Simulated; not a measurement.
The numbers below are computed, except where a source is named.
Species: Am II. Configuration: [Rn] 5f7 7s1. Level of theory: scalar-relativistic Kohn-Sham, PBE, spin-unpolarised, spherical densities, point nucleus (a radial shooting solver on a logarithmic mesh with Libxc functionals).

Unscreened Slater integrals over Kohn-Sham orbitals (hartree).

integral      value
F0(5f,5f)   0.68711
F2(5f,5f)   0.33206
F4(5f,5f)   0.21386
F6(5f,5f)   0.15598
F0(5f,7s)   0.30440
G3(5f,7s)  0.021210
F0(5f,6p)   0.57135
F2(5f,6p)   0.25693
G2(5f,6p)   0.18134
G4(5f,6p)   0.13098
F0(5f,6s)   0.66012
G3(5f,6s)   0.21340
F0(7s,7s)   0.24226
F0(7s,6p)   0.29677
G1(7s,6p)  0.030490
F0(7s,6s)   0.30387
G0(7s,6s)  0.011725
F0(6p,6p)   0.51765
F2(6p,6p)   0.28210
F0(6p,6s)   0.56958
G1(6p,6s)   0.34958
F0(6s,6s)   0.64887

Derived for the open shells (J is the average intra-shell exchange parameter used in DFT+U). 5f: F4/F2 = 0.644, F6/F2 = 0.470, J = (286 F2 + 195 F4 + 250 F6)/6435 = 0.02730 hartree.

Cost: the run behind this took 0.17 s on one thread (processor not recorded).
